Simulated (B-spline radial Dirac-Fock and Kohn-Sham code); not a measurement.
**Pa³⁺: non-radiative channels of the 4d5/2 vacancy**

System: Pa³⁺, [Rn] 5f2, inside a Watson sphere of charge -3 and radius 2 Å (a model of the Madelung potential; inside it an electron's potential energy is raised by 21.6 eV).

Input of the calculation (task.json; shells as n, l, electrons):

```json
{"items": [{
  "Z": 91,
  "q": 3,
  "cfg": [[1, 0, 2], [2, 0, 2], [2, 1, 6], [3, 0, 2], [3, 1, 6], [3, 2, 10], [4, 0, 2], [4, 1, 6], [4, 2, 10], [4, 3, 14], [5, 0, 2], [5, 1, 6], [5, 2, 10], [5, 3, 2], [6, 0, 2], [6, 1, 6]],
  "A": 231,
  "rrms": 5.6995,
  "watson": [-3, 2.0],
  "do": ["binding", "quiet", "decay"],
  "holes": ["K", "L1", "L2", "L3", "M1", "M2", "M3", "M4", "M5", "N1", "N2", "N3", "N4", "N5", "N6", "N7"]
}]}
```

Launch: `python xray_run.py task.json out`

Calculated with a radial atomic solver, using a relativistic independent-particle model: LDA orbitals of the hole state, radiative multipoles to third order, Auger rates from the Coulomb interaction with a continuum orbital, Dirac-Fock energies. Kinetic energies are configuration averages from the vacuum level; the two-hole energies are estimated from single-hole states.

| transition | kinetic energy (eV) | width (meV) | share (%) |
| --- | --- | --- | --- |
| N5-N7O1 | 7.90 | 826 | 12.5 |
| N5-N6O2 | 63.45 | 55.8 | 0.8 |
| N5-N7O2 | 73.17 | 833 | 12.6 |
| N5-N6O3 | 115.0 | 106 | 1.6 |
| N5-N7O3 | 125.0 | 782 | 11.8 |
| N5-O1O3 | 174.6 | 22.9 | 0.3 |
| N5-N6O4 | 214.8 | 49.3 | 0.7 |
| N5-N6O5 | 222.4 | 707 | 10.7 |
| N5-N7O4 | 224.5 | 737 | 11.2 |
| N5-N7O5 | 232.5 | 1340 | 20.2 |
| N5-O2O3 | 237.6 | 24.9 | 0.4 |
| N5-O1O5 | 279.3 | 92.3 | 1.4 |
| N5-N7P1 | 284.0 | 154 | 2.3 |
| N5-N7P2 | 305.9 | 136 | 2.1 |
| N5-N7P3 | 315.7 | 124 | 1.9 |
| N5-O2O5 | 343.5 | 77.0 | 1.2 |
| N5-O3O5 | 395.4 | 103 | 1.6 |
| N5-O4O5 | 492.3 | 100 | 1.5 |
| N5-O5O5 | 500.1 | 112 | 1.7 |

Coster-Kronig rates are the weakest part of this model and often come out 1.5 to 2.5 times too large. Channels within a few eV of threshold rest on estimated energies and may be closed in reality. The listed channels hold 97 % of the non-radiative rate. Summed by principal shells, of 6.60 eV in all: NNO 82.6 %, NOO 9.7 %, NNP 6.8 %, NOP 0.9 %.
